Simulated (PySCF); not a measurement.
Orbital gap (eV) of eight compounds of closed-shell metals: PBE beside M06-2X, computed with PySCF for isolated molecules in the bases named; differences from unrounded values. The eight are the first of their class met in an unordered collection, after screening for sound electronic states; none was chosen by its value. Each molecule has one DFT geometry for both levels.

```json
[
 {"molecule": "Mg(Et)(SeH) (C2H6MgSe), SMILES [SeH][Mg][CH2]C", "basis": "def2-TZVP", "M06-2X": "7.00", "PBE": "3.80", "difference": "-3.20"},
 {"molecule": "Zn(NH2)(SMe) (CH5NSZn), SMILES [S]([Zn][NH2])C", "basis": "def2-TZVP", "M06-2X": "7.79", "PBE": "4.11", "difference": "-3.67"},
 {"molecule": "GaFBr2, SMILES [Ga]([Br])([Br])[F]", "basis": "def2-TZVP", "M06-2X": "9.00", "PBE": "4.64", "difference": "-4.36"},
 {"molecule": "Ga(F)2(NCO) (CF₂GaNO), SMILES O=C=[N][Ga]([F])[F]", "basis": "def2-TZVP", "M06-2X": "9.72", "PBE": "4.98", "difference": "-4.74"},
 {"molecule": "Zn(Et)(NH2) (C2H7NZn), SMILES C[CH2][Zn][NH2]", "basis": "def2-TZVP", "M06-2X": "8.38", "PBE": "4.49", "difference": "-3.89"},
 {"molecule": "Al(F)(OH)(OSiH3) (AlFH4O2Si), SMILES [O]([SiH3])[Al]([OH])[F]", "basis": "def2-TZVP", "M06-2X": "9.79", "PBE": "5.50", "difference": "-4.29"},
 {"molecule": "Al(H)(vinyl)(OMe) (C₃H₇AlO), SMILES C=[CH][AlH][O]C", "basis": "def2-TZVP", "M06-2X": "8.77", "PBE": "4.47", "difference": "-4.30"},
 {"molecule": "CH4BeSSe, SMILES C[S][Be][SeH]", "basis": "def2-TZVPD", "M06-2X": "7.96", "PBE": "4.30", "difference": "-3.66"}
]
```

PBE lies below M06-2X in 8 and above it in 0 of the eight; the mean signed difference is -4.01 and the largest -4.74 eV.
